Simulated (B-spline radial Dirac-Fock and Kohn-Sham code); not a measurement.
X-ray scattering factor of Es⁸²⁺

System: the Es⁸²⁺ ion, [Ne] 3s2 3p5.

Input file task.json (cfg lists n, l and occupation; rrms is the nuclear radius in fm):

```json
{"items": [{
  "Z": 99,
  "q": 82,
  "cfg": [[1, 0, 2], [2, 0, 2], [2, 1, 6], [3, 0, 2], [3, 1, 5]],
  "A": 252,
  "rrms": 5.8505,
  "do": ["scatter"],
  "s": [0.0, 0.05, 0.1, 0.15, 0.2, 0.25, 0.3, 0.35, 0.4, 0.45, 0.5, 0.6, 0.7, 0.8, 0.9, 1.0, 1.1, 1.2, 1.4, 1.6, 1.8, 2.0, 2.5, 3.0, 3.5, 4.0, 5.0, 6.0],
  "pz": [0, 0.1, 0.14, 0.21, 0.3, 0.44, 0.63, 0.92, 1.3, 1.9, 2.8, 4.0, 5.8, 8.4, 12.0, 18.0, 25.0, 37.0, 53.0, 77.0, 110.0],
  "hv_scatter": [2000, 5000, 8047.8, 10000, 50000, 100000, 200000, 500000]
}]}
```

Launch: `python xray_run.py task.json out`

Calculated with a radial B-spline solver, using relativistic Hartree-Fock (Dirac-Fock) wave functions, averaged over the configuration. f₀ is the Fourier transform of the spherical electron density, S the Waller-Hartree incoherent function, and s = sin θ/λ. The electron scattering factor follows from the Mott-Bethe formula f_e = 0.023934 Å⁻¹·(Z − f₀)/s².

```
s (Å⁻¹)      f₀       S  f_e (Å)
      0  17.000   0.000        –
   0.05  16.997   0.003  785.062
    0.1  16.989   0.013  196.286
   0.15  16.975   0.030   87.253
    0.2  16.955   0.052   49.092
   0.25  16.930   0.082   31.428
    0.3  16.899   0.117   21.833
   0.35  16.863   0.159   16.048
    0.4  16.822   0.207   12.293
   0.45  16.775   0.262    9.718
    0.5  16.723   0.321    7.877
    0.6  16.603   0.458    5.478
    0.7  16.464   0.617    4.031
    0.8  16.306   0.795    3.093
    0.9  16.129   0.991    2.449
      1  15.936   1.203    1.988
    1.1  15.727   1.430    1.647
    1.2  15.504   1.668    1.388
    1.4  15.019   2.176    1.026
    1.6  14.492   2.709    0.790
    1.8  13.935   3.256    0.628
      2  13.358   3.804    0.512
    2.5  11.897   5.124    0.334
      3  10.515   6.311    0.235
    3.5   9.301   7.340    0.175
      4   8.291   8.221    0.136
      5   6.844   9.619    0.088
      6   5.920  10.680    0.062
```

f₀ starts at the number of electrons, 17, and has fallen to half at s ≈ 3.90 Å⁻¹. The sum of ⟨r²⟩ over the electrons is 0.1524 bohr². For an ion f_e diverges as s goes to zero, because of the net charge.
